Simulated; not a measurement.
C₂H₆GaN⁺, that is Ga(CNMe)H3 with one electron fewer. Total charge 1; doublet. Geometry r2SCAN-D4/def2-SVP, that of the neutral singlet; atoms count from 1.

Cartesian coordinates in Å:
```
Ga -0.4661 -2.3910 -0.1034
C -0.0642 -0.3379 -0.0201
N 0.1577 0.8068 0.0347
C 0.4268 2.1901 0.0949
H 0.1020 2.6714 -0.8390
H 1.5061 2.3518 0.2303
H -0.1157 2.6364 0.9409
H 0.0669 -2.8111 1.3169
H 0.4127 -2.7780 -1.3504
H -2.0263 -2.3385 -0.3047
```

Q: Estimate the Mulliken populations from the PBE0/def2-TZVP orbitals of the program.

A: 
```json
{"atom": "Ga1", "charge (e)": "0.28", "spin (α − β)": "0.18"}
{"atom": "C2", "charge (e)": "-0.06", "spin (α − β)": "-0.03"}
{"atom": "N3", "charge (e)": "0.12", "spin (α − β)": "0.03"}
{"atom": "C4", "charge (e)": "-0.27", "spin (α − β)": "0.00"}
{"atom": "H5", "charge (e)": "0.21", "spin (α − β)": "0.00"}
{"atom": "H6", "charge (e)": "0.21", "spin (α − β)": "0.00"}
{"atom": "H7", "charge (e)": "0.21", "spin (α − β)": "0.00"}
{"atom": "H8", "charge (e)": "0.21", "spin (α − β)": "0.52"}
{"atom": "H9", "charge (e)": "0.05", "spin (α − β)": "0.14"}
{"atom": "H10", "charge (e)": "0.05", "spin (α − β)": "0.14"}
```
Mulliken values and Mayer orders depend strongly on the basis.

Q: Where does the spin sit?

A: Summed by element: Ga 0.18, C -0.03, N 0.03, H 0.81, of 1 unpaired in all. Largest on single atoms: H8 0.52, Ga1 0.18, H10 0.14.

Q: And the Mayer bond orders between bonded heavy atoms (over 0.3)?

A: Ga1–C2 0.61 (2.09 Å); C2–N3 2.68 (1.17 Å); N3–C4 0.90 (1.41 Å).
